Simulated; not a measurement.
Species: Mc9+. Configuration: [Rn] 5f14 6d6 (not the ground configuration).

All-electron calculation, scalar-relativistic Kohn-Sham, PBEsol, spin-polarised, spherical densities, finite nucleus; open shells are filled with parallel spins first (spin-orbit coupling, left out, can overturn this in heavy ions); Fermi nuclear charge, rms radius 6.1 fm (estimated from 0.836 A^(1/3) + 0.57 fm). Program: a radial shooting solver on a logarithmic mesh with Libxc functionals.

Energy parts (hartree):
part                        energy
total                  -50394.7058
kinetic                 68380.6952
electron-nucleus      -135318.9481
Hartree                 17246.6493
exchange-correlation     -703.1022

Orbitals (lengths in bohr, moments of r in powers of bohr; <r^-3> diverges for s and p1/2; r(90%) holds 90 % of the orbital's charge):
[
 {"orbital": "1s down", "occ.": "1", "eigenvalue (hartree)": "-7604.050", "r(90%)": "0.0179", "<1/r>": "201.2", "<r^4>": "5.222e-08", "<r^-3>": "-"},
 {"orbital": "1s up", "occ.": "1", "eigenvalue (hartree)": "-7604.050", "r(90%)": "0.0179", "<1/r>": "201.2", "<r^4>": "5.222e-08", "<r^-3>": "-"},
 {"orbital": "2s up", "occ.": "1", "eigenvalue (hartree)": "-1573.201", "r(90%)": "0.0621", "<1/r>": "47.46", "<r^4>": "6.227e-06", "<r^-3>": "-"},
 {"orbital": "2s down", "occ.": "1", "eigenvalue (hartree)": "-1573.192", "r(90%)": "0.0621", "<1/r>": "47.46", "<r^4>": "6.227e-06", "<r^-3>": "-"},
 {"orbital": "2p up", "occ.": "3", "eigenvalue (hartree)": "-1159.210", "r(90%)": "0.0662", "<1/r>": "32.56", "<r^4>": "8.051e-06", "<r^-3>": "132400"},
 {"orbital": "2p down", "occ.": "3", "eigenvalue (hartree)": "-1159.201", "r(90%)": "0.0662", "<1/r>": "32.56", "<r^4>": "8.051e-06", "<r^-3>": "132400"},
 {"orbital": "3s up", "occ.": "1", "eigenvalue (hartree)": "-428.0325", "r(90%)": "0.152", "<1/r>": "16.76", "<r^4>": "0.0002235", "<r^-3>": "-"},
 {"orbital": "3s down", "occ.": "1", "eigenvalue (hartree)": "-428.0277", "r(90%)": "0.152", "<1/r>": "16.76", "<r^4>": "0.0002235", "<r^-3>": "-"},
 {"orbital": "3p up", "occ.": "3", "eigenvalue (hartree)": "-318.0354", "r(90%)": "0.170", "<1/r>": "12.76", "<r^4>": "0.0003486", "<r^-3>": "35250"},
 {"orbital": "3p down", "occ.": "3", "eigenvalue (hartree)": "-318.0306", "r(90%)": "0.170", "<1/r>": "12.76", "<r^4>": "0.0003486", "<r^-3>": "35250"},
 {"orbital": "3d up", "occ.": "5", "eigenvalue (hartree)": "-255.0007", "r(90%)": "0.162", "<1/r>": "11.41", "<r^4>": "0.0002846", "<r^-3>": "2963"},
 {"orbital": "3d down", "occ.": "5", "eigenvalue (hartree)": "-254.9932", "r(90%)": "0.162", "<1/r>": "11.41", "<r^4>": "0.0002846", "<r^-3>": "2963"},
 {"orbital": "4s up", "occ.": "1", "eigenvalue (hartree)": "-127.4104", "r(90%)": "0.313", "<1/r>": "7.304", "<r^4>": "0.004153", "<r^-3>": "-"},
 {"orbital": "4s down", "occ.": "1", "eigenvalue (hartree)": "-127.4018", "r(90%)": "0.313", "<1/r>": "7.303", "<r^4>": "0.004153", "<r^-3>": "-"},
 {"orbital": "4p up", "occ.": "3", "eigenvalue (hartree)": "-91.86442", "r(90%)": "0.357", "<1/r>": "5.821", "<r^4>": "0.007020", "<r^-3>": "10360"},
 {"orbital": "4p down", "occ.": "3", "eigenvalue (hartree)": "-91.85678", "r(90%)": "0.357", "<1/r>": "5.821", "<r^4>": "0.007019", "<r^-3>": "10360"},
 {"orbital": "4d up", "occ.": "5", "eigenvalue (hartree)": "-67.91920", "r(90%)": "0.377", "<1/r>": "5.189", "<r^4>": "0.008563", "<r^-3>": "824.2"},
 {"orbital": "4d down", "occ.": "5", "eigenvalue (hartree)": "-67.91021", "r(90%)": "0.377", "<1/r>": "5.189", "<r^4>": "0.008562", "<r^-3>": "824.2"},
 {"orbital": "4f up", "occ.": "7", "eigenvalue (hartree)": "-46.19518", "r(90%)": "0.368", "<1/r>": "4.819", "<r^4>": "0.007639", "<r^-3>": "193.5"},
 {"orbital": "4f down", "occ.": "7", "eigenvalue (hartree)": "-46.18654", "r(90%)": "0.368", "<1/r>": "4.819", "<r^4>": "0.007637", "<r^-3>": "193.5"},
 {"orbital": "5s up", "occ.": "1", "eigenvalue (hartree)": "-37.49780", "r(90%)": "0.603", "<1/r>": "3.474", "<r^4>": "0.05858", "<r^-3>": "-"},
 {"orbital": "5s down", "occ.": "1", "eigenvalue (hartree)": "-37.47942", "r(90%)": "0.603", "<1/r>": "3.474", "<r^4>": "0.05859", "<r^-3>": "-"},
 {"orbital": "5p up", "occ.": "3", "eigenvalue (hartree)": "-25.56035", "r(90%)": "0.707", "<1/r>": "2.800", "<r^4>": "0.1102", "<r^-3>": "3032"},
 {"orbital": "5p down", "occ.": "3", "eigenvalue (hartree)": "-25.54378", "r(90%)": "0.707", "<1/r>": "2.800", "<r^4>": "0.1101", "<r^-3>": "3031"},
 {"orbital": "5d up", "occ.": "5", "eigenvalue (hartree)": "-16.73294", "r(90%)": "0.807", "<1/r>": "2.397", "<r^4>": "0.1848", "<r^-3>": "215.4"},
 {"orbital": "5d down", "occ.": "5", "eigenvalue (hartree)": "-16.71584", "r(90%)": "0.806", "<1/r>": "2.398", "<r^4>": "0.1840", "<r^-3>": "215.4"},
 {"orbital": "6s up", "occ.": "1", "eigenvalue (hartree)": "-11.05627", "r(90%)": "1.20", "<1/r>": "1.616", "<r^4>": "0.9110", "<r^-3>": "-"},
 {"orbital": "6s down", "occ.": "1", "eigenvalue (hartree)": "-10.99536", "r(90%)": "1.19", "<1/r>": "1.625", "<r^4>": "0.8945", "<r^-3>": "-"},
 {"orbital": "5f up", "occ.": "7", "eigenvalue (hartree)": "-8.71597", "r(90%)": "0.973", "<1/r>": "1.982", "<r^4>": "0.3852", "<r^-3>": "38.56"},
 {"orbital": "5f down", "occ.": "7", "eigenvalue (hartree)": "-8.68856", "r(90%)": "0.968", "<1/r>": "1.987", "<r^4>": "0.3772", "<r^-3>": "38.76"},
 {"orbital": "6p up", "occ.": "3", "eigenvalue (hartree)": "-7.64449", "r(90%)": "1.47", "<1/r>": "1.264", "<r^4>": "2.060", "<r^-3>": "692.2"},
 {"orbital": "6p down", "occ.": "3", "eigenvalue (hartree)": "-7.53723", "r(90%)": "1.46", "<1/r>": "1.274", "<r^4>": "2.026", "<r^-3>": "706.4"},
 {"orbital": "6d up", "occ.": "5", "eigenvalue (hartree)": "-5.06289", "r(90%)": "1.83", "<1/r>": "0.9968", "<r^4>": "4.923", "<r^-3>": "39.70"},
 {"orbital": "6d down", "occ.": "1", "eigenvalue (hartree)": "-4.92966", "r(90%)": "1.84", "<1/r>": "0.9994", "<r^4>": "4.976", "<r^-3>": "40.12"}
]

The highest occupied level is 6d down at -134.14 eV. Spin moment in Bohr magnetons: 4. The electron density at the nucleus is 5.375e+07 e/bohr^3 (large components only). The density falls to 0.001 e/bohr^3 at r = 2.70 bohr.

The calculation behind this needed 0.28 s of wall time on one thread (processor not recorded).
